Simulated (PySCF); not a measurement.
Isomers of C4H8Cl2OSi, mass 169.972 u with the commonest isotopes. Theory: PBE0/def2-SVPD in PySCF (dipole) on a GFN2-xTB geometry, gas phase. One conformer each, none proved a minimum here; rigid rotors.

Question: Order these by radius of gyration √(Σ m r²/M), largest first.
A. `[CH2:1]=[CH:2][O:3][SiH:4]([CH2:5][Cl:6])[CH2:7][Cl:8]` with C1–C2–O3–Si4 -4°, C2–O3–Si4–C5 178°, O3–Si4–C5–Cl6 61°, O3–Si4–C7–Cl8 179°
B. `[CH2:1]=[CH:2][O:3][Si@@H:4]([Cl:5])[CH2:6][CH2:7][Cl:8]` with C1–C2–O3–Si4 2°, C2–O3–Si4–Cl5 61°, O3–Si4–C6–C7 -172°, Si4–C6–C7–Cl8 -179°
C. `[CH2:1]=[CH:2][CH2:3][O:4][Si@H:5]([Cl:6])[CH2:7][Cl:8]` with C1–C2–C3–O4 139°, C2–C3–O4–Si5 -153°, C3–O4–Si5–Cl6 175°, O4–Si5–C7–Cl8 -69°

Answer: B (2.657 Å), C (2.453 Å), A (2.374 Å).

Question: Order these by out-of-plane moment Σ m c² = (Ia + Ib − Ic)/2, smallest first.
A. `[CH2:1]=[CH:2][O:3][Si@@H:4]([Cl:5])[CH2:6][CH2:7][Cl:8]` with C1–C2–O3–Si4 2°, C2–O3–Si4–Cl5 61°, O3–Si4–C6–C7 -172°, Si4–C6–C7–Cl8 -179°
B. `[CH2:1]=[CH:2][O:3][SiH:4]([CH2:5][Cl:6])[CH2:7][Cl:8]` with C1–C2–O3–Si4 -4°, C2–O3–Si4–C5 178°, O3–Si4–C5–Cl6 61°, O3–Si4–C7–Cl8 179°
C. `[CH2:1]=[CH:2][CH2:3][O:4][Si@H:5]([Cl:6])[CH2:7][Cl:8]` with C1–C2–C3–O4 139°, C2–C3–O4–Si5 -153°, C3–O4–Si5–Cl6 175°, O4–Si5–C7–Cl8 -69°

Answer: A (21.78 u·Å²), C (40.89 u·Å²), B (53.12 u·Å²).

Question: Order these by dipole moment, smallest first.
A. `[CH2:1]=[CH:2][O:3][SiH:4]([CH2:5][Cl:6])[CH2:7][Cl:8]` with C1–C2–O3–Si4 -4°, C2–O3–Si4–C5 178°, O3–Si4–C5–Cl6 61°, O3–Si4–C7–Cl8 179°
B. `[CH2:1]=[CH:2][O:3][Si@@H:4]([Cl:5])[CH2:6][CH2:7][Cl:8]` with C1–C2–O3–Si4 2°, C2–O3–Si4–Cl5 61°, O3–Si4–C6–C7 -172°, Si4–C6–C7–Cl8 -179°
C. `[CH2:1]=[CH:2][CH2:3][O:4][Si@H:5]([Cl:6])[CH2:7][Cl:8]` with C1–C2–C3–O4 139°, C2–C3–O4–Si5 -153°, C3–O4–Si5–Cl6 175°, O4–Si5–C7–Cl8 -69°

Answer: C (0.70 D), A (2.01 D), B (2.15 D).

```
             SMILES  point group  Ia (u·Å²)  Ib (u·Å²)  Ic (u·Å²)      κ  μa (D)  μb (D)  μc (D)
  C=CO[SiH](CCl)CCl           C1     449.02     562.27     905.05   0.20    1.81    0.60    0.63
C=CO[Si@@H](Cl)CCCl           C1     200.08    1021.72    1178.23  -0.94    1.95    0.43    0.80
 C=CCO[Si@H](Cl)CCl           C1     452.85     610.55     981.61   0.04    0.63    0.28    0.08
```

Cost: 3 timed runs behind this (TDDFT PBE0/def2-SVPD; inputs of 16 atoms) needed 1.8 to 2.1 min of wall time each, on one thread of Arm Neoverse N1 or Arm Neoverse V1. The hosts were shared, so the times are rough.
